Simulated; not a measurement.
C14H26MnN4⁺, that is Mn(nacnacMe)2 with one electron fewer. Charge 1, multiplicity 5. Geometry PBE-D4/def2-SVP, that of the neutral sextet; atoms count from 1.

```xyz
45

Mn    0.0065    0.0085    0.0123
N    -1.3878    1.5270   -0.0384
C    -2.5108    1.4254    0.8793
C    -1.3020    2.5759   -0.8659
C    -2.3835    3.6388   -0.8263
C    -0.2497    2.7773   -1.7984
C     0.8983    1.9881   -2.0760
C     1.8314    2.5070   -3.1535
N     1.1929    0.8387   -1.4562
C     2.3980    0.1129   -1.8225
H    -2.5652    2.2763    1.5986
H    -2.4127    0.4973    1.4779
H    -3.4968    1.3796    0.3597
H    -3.3816    3.2044   -1.0471
H    -2.4600    4.0962    0.1831
H    -2.1888    4.4449   -1.5563
H    -0.3369    3.6916   -2.4010
H     1.4695    3.4592   -3.5814
H     1.9367    1.7730   -3.9806
H     2.8541    2.6730   -2.7533
H     3.3306    0.7011   -1.6528
H     2.4084   -0.2052   -2.8917
H     2.4742   -0.8063   -1.2073
N    -0.6504   -1.9190   -0.3169
C    -1.3688   -2.1703   -1.5554
C    -0.4413   -2.9234    0.5429
C    -0.9603   -4.3075    0.2029
C     0.2478   -2.7907    1.7779
C     0.8445   -1.6520    2.3816
C     1.5012   -1.8683    3.7318
N     0.8563   -0.4278    1.8394
C     1.4928    0.6677    2.5524
H    -0.8657   -2.9228   -2.2073
H    -1.4386   -1.2287   -2.1366
H    -2.4107   -2.5332   -1.3900
H    -2.0615   -4.2990    0.0574
H    -0.5238   -4.6769   -0.7495
H    -0.7228   -5.0379    0.9972
H     0.3306   -3.7178    2.3612
H     1.4282   -2.9222    4.0554
H     1.0312   -1.2330    4.5126
H     2.5752   -1.5864    3.7066
H     2.5826    0.5020    2.7246
H     1.0355    0.8634    3.5508
H     1.3932    1.5989    1.9590
```

Single mean-field runs in def2-TZVP are fitted with def2-universal-jkfit. The charge 1 quintet is spin-contaminated (final ⟨S²⟩ up to 6.64, 6.00 for a pure state).

(1) Estimate the Mulliken populations of the heavy atoms from the PBE0/def2-TZVP orbitals of the program.

(2) Where does the spin sit?

(3) And the Mayer bond orders between heavy atoms (over 0.3)?

Results:

(1) 
| atom | charge (e) | spin (α − β) | d electrons |
| --- | --- | --- | --- |
| Mn1 | 0.51 | 4.74 | 5.24 |
| N2 | -0.24 | -0.18 | – |
| C3 | -0.33 | 0.01 | – |
| C4 | 0.25 | 0.10 | – |
| C5 | -0.39 | -0.01 | – |
| C6 | -0.35 | -0.22 | – |
| C7 | 0.25 | 0.10 | – |
| C8 | -0.39 | -0.01 | – |
| N9 | -0.24 | -0.18 | – |
| C10 | -0.33 | 0.01 | – |
| N24 | -0.24 | -0.18 | – |
| C25 | -0.33 | 0.01 | – |
| C26 | 0.25 | 0.10 | – |
| C27 | -0.39 | -0.01 | – |
| C28 | -0.35 | -0.22 | – |
| C29 | 0.25 | 0.10 | – |
| C30 | -0.39 | -0.01 | – |
| N31 | -0.24 | -0.18 | – |
| C32 | -0.33 | 0.01 | – |
Mulliken values depend strongly on the basis.

(2) Summed by element: Mn 4.74, N -0.73, C 0.00, H -0.01, of 4 unpaired in all. Largest on single atoms: Mn1 4.74, C6 -0.22, C28 -0.22.

(3) Mn1–N2 0.65 (2.06 Å); Mn1–N9 0.65 (2.06 Å); Mn1–N24 0.65 (2.06 Å); Mn1–N31 0.65 (2.06 Å); N2–C3 0.95 (1.45 Å); N2–C4 1.39 (1.34 Å); C4–C5 0.97 (1.52 Å); C4–C6 1.34 (1.42 Å); C6–C7 1.35 (1.42 Å); C7–C8 0.97 (1.52 Å); C7–N9 1.39 (1.34 Å); N9–C10 0.95 (1.45 Å); N24–C25 0.95 (1.45 Å); N24–C26 1.39 (1.34 Å); C26–C27 0.97 (1.52 Å); C26–C28 1.34 (1.42 Å); C28–C29 1.35 (1.42 Å); C29–C30 0.97 (1.52 Å); C29–N31 1.39 (1.34 Å); N31–C32 0.95 (1.45 Å).
